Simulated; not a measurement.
Isolated molecules relaxed with PBE0-D4/def2-TZVP; ΔE leaves out vibrations. CBS: MP2 limit from def2 TZ/QZ plus the TZ coupled-cluster correction, frozen cores. DFT in def2-TZVPP. B3LYP here is the variant with VWN-RPA as its local correlation; programs differ in this. Scalar relativity is left out up to krypton. One conformer a species, not always the lowest.

`[F][Zn][O][SiH3]` + `C[NH][AlH][O][SiH3]` → `[SiH3][O][Zn][O][SiH3]` + `C[NH][AlH][F]`  (redistribution)

| level | ΔE (kJ/mol) | difference from CCSD(T)/CBS |
| --- | --- | --- |
| PBE-D4 | -15.2 | 3.1 |
| r2SCAN-D4 | -16.0 | 2.3 |
| PBE0-D4 | -15.7 | 2.6 |
| B3LYP-D4 | -14.0 | 4.3 |
| ωB97X-V | -15.4 | 2.9 |
| ωB97M-V | -16.1 | 2.2 |
| PBE | -17.2 | 1.1 |
| r2SCAN | -16.7 | 1.6 |
| B3LYP | -17.0 | 1.3 |
| SCS-MP2/def2-TZVPP | -21.8 | -3.5 |
| HF/def2-QZVPP | -11.2 | 7.1 |
| MP2/def2-QZVPP | -21.7 | -3.4 |
| SCS-MP2/def2-QZVPP | -19.9 | -1.6 |
| HF/CBS(def2) | -10.9 | 7.4 |
| MP2/CBS(def2) | -21.4 | -3.1 |
| CCSD/CBS(def2) | -17.2 | 1.1 |
| CCSD(T)/CBS | -18.3 | 0 |

Largest T1 diagnostic among the species: 0.017.

In def2-TZVPP, CCSD(T) changes the Hartree–Fock value by −7.6 kJ/mol (the triples alone add −1.1 kJ/mol) and MP2 changes it by −10.7 kJ/mol. The D4 term adds +3.0 kJ/mol with B3LYP and +1.9 kJ/mol with PBE0; it sums over pairs of atoms, weighted by their polarisabilities, and B3LYP, whose exchange is more repulsive, gets the larger term.

CCSD(T)/CBS has its own doubt, a few kJ/mol, so smaller differences from it don't rank the levels.

Wall times of runs on species here (7 to 13 atoms): PBE-D4/def2-TZVPP single point (4 runs), 2.2 to 7.5 s each on 2 to 4 threads, plus one NVIDIA H100 GPU for one of the runs; CCSD(T)/def2-TZVPP single point (2 runs), 84 s to 4.2 min each on 2 to 4 threads. They ran on AMD EPYC 7R13 or Arm Neoverse V1 (where recorded). Some hosts and some GPUs were shared with other jobs. The program was a development build.
